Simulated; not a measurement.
**Nudged elastic band run: BClH$_{6}$OSi**

Input:

```yaml
crystal:
  periodic: [false, false, false]
  atoms:
    - { symbol: B, position_ang: [0.053257, 0.050449, 0.114797] }
    - { symbol: H, position_ang: [-0.056833, -0.862623, 0.892908] }
    - { symbol: Cl, position_ang: [1.676971, 0.028457, -0.764434] }
    - { symbol: H, position_ang: [-0.877474, 0.288693, -0.606957] }
    - { symbol: O, position_ang: [0.21083, 1.394883, 1.042966] }
    - { symbol: Si, position_ang: [1.73967, 1.918194, 1.688715] }
    - { symbol: H, position_ang: [2.497036, 0.767813, 2.222073] }
    - { symbol: H, position_ang: [2.461591, 2.71324, 0.679366] }
    - { symbol: H, position_ang: [1.27493, 2.792871, 2.799717] }
    - { symbol: H, position_ang: [-0.56128, 1.533324, 1.612648] }
basis:
  gaussian: { orbitals: "6-31G*" }
hamiltonian:
  xc: pbe0
neb:
  order_check: false
  images: 7
  f_tol: 0.05
  max_iterations: 53
  final_atoms:
    - { symbol: B, position_ang: [0.39048743, 0.90908307, -0.46795694] }
    - { symbol: H, position_ang: [-1.00169299, -1.15263455, 2.42220339] }
    - { symbol: Cl, position_ang: [1.79364815, 0.040898, -1.12905089] }
    - { symbol: H, position_ang: [-0.66211138, 0.76003026, -1.00726519] }
    - { symbol: O, position_ang: [0.50911355, 1.69935013, 0.60457444] }
    - { symbol: Si, position_ang: [1.83555595, 2.10867331, 1.56246264] }
    - { symbol: H, position_ang: [2.37654446, 0.89469901, 2.22341015] }
    - { symbol: H, position_ang: [2.87883271, 2.76077796, 0.73183974] }
    - { symbol: H, position_ang: [1.31741455, 3.05890713, 2.57480068] }
    - { symbol: H, position_ang: [-1.01909442, -0.45448331, 2.16678097] }
  initial_path:
    images:
      - { positions_ang: [[0.053257, 0.050449, 0.114797], [-0.056833, -0.862623, 0.892908], [1.676971, 0.028457, -0.764434], [-0.877474, 0.288693, -0.606957], [0.21083, 1.394883, 1.042966], [1.73967, 1.918194, 1.688715], [2.497036, 0.767813, 2.222073], [2.461591, 2.71324, 0.679366], [1.27493, 2.792871, 2.799717], [-0.56128, 1.533324, 1.612648]] }
      - { positions_ang: [[0.03042423, 0.04490545, 0.08690861], [-0.05488811, -0.63633129, 1.05546555], [1.65218314, 0.00893354, -0.80196973], [-0.92394272, 0.2332929, -0.60508452], [0.25576373, 1.44549977, 0.91497376], [1.70310172, 1.92409389, 1.67957568], [2.43875202, 0.75216099, 2.17731038], [2.48758835, 2.74872515, 0.77422081], [1.2055394, 2.73585895, 2.80739178], [-0.37582377, 1.36816165, 1.5930067]] }
      - { positions_ang: [[0.00759147, 0.0393619, 0.05902021], [-0.05294322, -0.41003957, 1.21802309], [1.62739528, -0.01058993, -0.83950547], [-0.97041144, 0.1778928, -0.60321205], [0.30069746, 1.49611654, 0.78698151], [1.66653345, 1.92999378, 1.67043636], [2.38046804, 0.73650898, 2.13254776], [2.51358571, 2.7842103, 0.86907561], [1.13614881, 2.67884691, 2.81506656], [-0.19036754, 1.20299929, 1.5733654]] }
      - { positions_ang: [[-0.0152413, 0.03381835, 0.03113182], [-0.05099834, -0.18374786, 1.38058064], [1.60260742, -0.03011339, -0.8770412], [-1.01688016, 0.12249271, -0.60133957], [0.34563119, 1.5467333, 0.65898927], [1.62996517, 1.93589367, 1.66129704], [2.32218405, 0.72085697, 2.08778514], [2.53958306, 2.81969544, 0.96393042], [1.06675821, 2.62183486, 2.82274134], [-0.00491131, 1.03783694, 1.55372411]] }
      - { positions_ang: [[-0.03807406, 0.02827481, 0.00324343], [-0.04905345, 0.04254385, 1.54313818], [1.57781956, -0.04963685, -0.91457693], [-1.06334888, 0.06709261, -0.5994671], [0.39056492, 1.59735007, 0.53099702], [1.5933969, 1.94179356, 1.65215772], [2.26390007, 0.70520496, 2.04302252], [2.56558042, 2.85518059, 1.05878523], [0.99736761, 2.56482282, 2.83041612], [0.18054492, 0.87267459, 1.53408281]] }
      - { positions_ang: [[0.06906631, 0.24847687, -0.11455666], [-0.28721334, -0.25625075, 1.76290448], [1.63177671, -0.02700314, -0.96819542], [-0.96303951, 0.24032702, -0.70141662], [0.42020208, 1.62285008, 0.54939138], [1.65393666, 1.9835135, 1.62973395], [2.29206117, 0.75257847, 2.08811943], [2.64389349, 2.83157994, 0.97704886], [1.07737935, 2.6883439, 2.76651226], [-0.11936492, 0.54088511, 1.69225735]] }
      - { positions_ang: [[0.17620668, 0.46867894, -0.23235676], [-0.52537322, -0.55504535, 1.98267079], [1.68573385, -0.00436943, -1.02181391], [-0.86273013, 0.41356143, -0.80336614], [0.44983924, 1.6483501, 0.56778573], [1.71447642, 2.02523343, 1.60731018], [2.32022227, 0.79995198, 2.13321634], [2.72220656, 2.80797928, 0.89531248], [1.15739108, 2.81186497, 2.7026084], [-0.41927475, 0.20909564, 1.85043189]] }
      - { positions_ang: [[0.28334705, 0.688881, -0.35015685], [-0.76353311, -0.85383995, 2.20243709], [1.739691, 0.01826428, -1.0754324], [-0.76242076, 0.58679585, -0.90531567], [0.47947639, 1.67385011, 0.58618009], [1.77501619, 2.06695337, 1.58488641], [2.34838336, 0.8473255, 2.17831324], [2.80051964, 2.78437862, 0.81357611], [1.23740281, 2.93538605, 2.63870454], [-0.71918459, -0.12269383, 2.00860643]] }
      - { positions_ang: [[0.39048743, 0.90908307, -0.46795694], [-1.00169299, -1.15263455, 2.42220339], [1.79364815, 0.040898, -1.12905089], [-0.66211138, 0.76003026, -1.00726519], [0.50911355, 1.69935013, 0.60457444], [1.83555595, 2.10867331, 1.56246264], [2.37654446, 0.89469901, 2.22341015], [2.87883271, 2.76077796, 0.73183974], [1.31741455, 3.05890713, 2.57480068], [-1.01909442, -0.45448331, 2.16678097]] }
```

Command:

```bash
$ dft run input.yaml --threads 1 --pin off --max-ram 2048MiB --backend cpu --events-out ev --progress --plain --runs-dir out
```

Output, in part (warnings, iteration lines, the closing report on the highest movable image, with atoms numbered from 0):

```
NEB end point (image 0): max|allowed force component| = 2.618e-2 eV/Å (the criterion of neb.relax_end_points is 1.000e-2)
NEB end point (image 8): max|allowed force component| = 2.195e-2 eV/Å (the criterion of neb.relax_end_points is 1.000e-2)
NEB iter   1: max|band force component| = 5.113e0 eV/Å  barrier→ = 4.0488 eV  barrier← = 4.8879 eV  Δτ_max = 0.2000 Å  (221 SCF iters)
NEB iter   2: max|band force component| = 2.961e0 eV/Å  barrier→ = 2.3235 eV  barrier← = 3.1625 eV  Δτ_max = 0.2000 Å  (198 SCF iters)
NEB iter   3: max|band force component| = 1.854e0 eV/Å  barrier→ = 1.4664 eV  barrier← = 2.3054 eV  Δτ_max = 0.2000 Å  (197 SCF iters)
NEB iter   4: max|band force component| = 3.261e0 eV/Å  barrier→ = 1.4150 eV  barrier← = 2.2540 eV  Δτ_max = 0.1021 Å  (194 SCF iters)
NEB iter   5: max|band force component| = 1.630e0 eV/Å  barrier→ = 1.3160 eV  barrier← = 2.1550 eV  Δτ_max = 0.2000 Å  (196 SCF iters)
NEB iter   6: max|band force component| = 3.304e0 eV/Å  barrier→ = 1.2905 eV  barrier← = 2.1295 eV  Δτ_max = 0.1020 Å  (189 SCF iters)
NEB iter   7: max|band force component| = 5.460e-1 eV/Å  barrier→ = 1.2260 eV  barrier← = 2.0650 eV  Δτ_max = 0.1995 Å  (195 SCF iters)
NEB iter   8: max|band force component| = 4.916e-1 eV/Å  barrier→ = 1.1571 eV  barrier← = 1.9961 eV  CI = image 3  Δτ_max = 0.1876 Å  (196 SCF iters)
NEB iter   9: max|band force component| = 8.614e-1 eV/Å  barrier→ = 1.1179 eV  barrier← = 1.9569 eV  CI = image 3  Δτ_max = 0.1001 Å  (190 SCF iters)
NEB iter  10: max|band force component| = 7.989e-1 eV/Å  barrier→ = 1.0996 eV  barrier← = 1.9386 eV  CI = image 3  Δτ_max = 0.1020 Å  (190 SCF iters)
NEB iter  11: max|band force component| = 1.079e0 eV/Å  barrier→ = 1.0914 eV  barrier← = 1.9305 eV  CI = image 3  Δτ_max = 0.0498 Å  (192 SCF iters)
NEB iter  12: max|band force component| = 2.760e-1 eV/Å  barrier→ = 1.0902 eV  barrier← = 1.9293 eV  CI = image 3  Δτ_max = 0.0765 Å  (196 SCF iters)
NEB iter  13: max|band force component| = 1.199e-1 eV/Å  barrier→ = 1.0899 eV  barrier← = 1.9289 eV  CI = image 3  Δτ_max = 0.0713 Å  (181 SCF iters)
NEB iter  14: max|band force component| = 5.571e-2 eV/Å  barrier→ = 1.0898 eV  barrier← = 1.9288 eV  CI = image 3  Δτ_max = 0.0436 Å  (164 SCF iters)
NEB iter  15: max|band force component| = 6.690e-2 eV/Å  barrier→ = 1.0898 eV  barrier← = 1.9288 eV  CI = image 3  Δτ_max = 0.0184 Å  (164 SCF iters)
NEB iter  16: max|band force component| = 5.266e-2 eV/Å  barrier→ = 1.0897 eV  barrier← = 1.9287 eV  CI = image 3  Δτ_max = 0.0218 Å  (158 SCF iters)
NEB iter  17: max|band force component| = 1.587e-1 eV/Å  barrier→ = 1.0896 eV  barrier← = 1.9286 eV  CI = image 3  Δτ_max = 0.0109 Å  (169 SCF iters)
NEB iter  18: max|band force component| = 8.203e-2 eV/Å  barrier→ = 1.0896 eV  barrier← = 1.9286 eV  CI = image 3  Δτ_max = 0.0109 Å  (167 SCF iters)
NEB iter  19: max|band force component| = 3.965e-2 eV/Å  barrier→ = 1.0896 eV  barrier← = 1.9286 eV  CI = image 3  Δτ_max = 0.0000 Å  (324 SCF iters)
Total energy: -23209.93236815 eV, -852.9492822722 hartree
Atom 0 at     0.050626     0.345654     0.053222 Å, force     0.000551    -0.001310     0.000240 eV/Å
Atom 1 at    -0.382352    -0.602661     0.882481 Å, force    -0.000590     0.000047     0.000674 eV/Å
Atom 2 at     1.585573    -0.236977    -0.697123 Å, force     0.000052     0.000733     0.000140 eV/Å
Atom 3 at    -0.848399     0.610635    -0.683673 Å, force     0.000355     0.000577    -0.000219 eV/Å
Atom 4 at     0.240440     1.392370     1.180620 Å, force    -0.000882     0.000345    -0.001304 eV/Å
Atom 5 at     1.692597     2.066169     1.742194 Å, force     0.000546     0.001856     0.000081 eV/Å
Atom 6 at     2.573387     1.014118     2.311329 Å, force    -0.000319     0.000808    -0.000566 eV/Å
Atom 7 at     2.364915     2.784826     0.635265 Å, force     0.000539    -0.000853    -0.000453 eV/Å
Atom 8 at     1.285082     3.010911     2.810595 Å, force     0.000262    -0.001185     0.001035 eV/Å
Atom 9 at    -0.143172     0.240255     1.446889 Å, force    -0.000513    -0.001018     0.000372 eV/Å
Dipole moment:    -0.032837     0.136367     0.495681 e Å
```

The run converged. A vibrational analysis at the climbing image gives one clearly imaginary mode, 1480i cm⁻¹: a first-order saddle point. The orbitals stay closed-shell, which can raise the energy where a bond breaks towards radicals; this wasn't checked here.

Final band (atoms are numbered from 1 in the order of the input):

| image | path coordinate (Å) | energy (kJ/mol) | B1–H2 (Å) | O5–H10 (Å) | H2–H10 (Å) |
| --- | --- | --- | --- | --- | --- |
| 0 | 0.00 | 0.0 | 1.20 | 0.97 | 2.55 |
| 1 | 0.74 | 0.6 | 1.20 | 0.97 | 2.42 |
| 2 | 1.49 | 13.4 | 1.21 | 0.97 | 1.90 |
| 3 | 2.23 | 105.1 | 1.33 | 1.24 | 1.04 |
| 4 | 2.86 | -10.4 | 1.84 | 1.87 | 0.76 |
| 5 | 3.49 | -66.7 | 2.40 | 2.39 | 0.74 |
| 6 | 4.13 | -79.2 | 2.91 | 2.90 | 0.74 |
| 7 | 4.76 | -80.8 | 3.46 | 3.19 | 0.74 |
| 8 | 5.40 | -81.0 | 3.81 | 3.07 | 0.74 |

Time of the run: 9.1 min on 1 thread of Arm Neoverse V1 (shared host), peak memory 0.17 GiB.
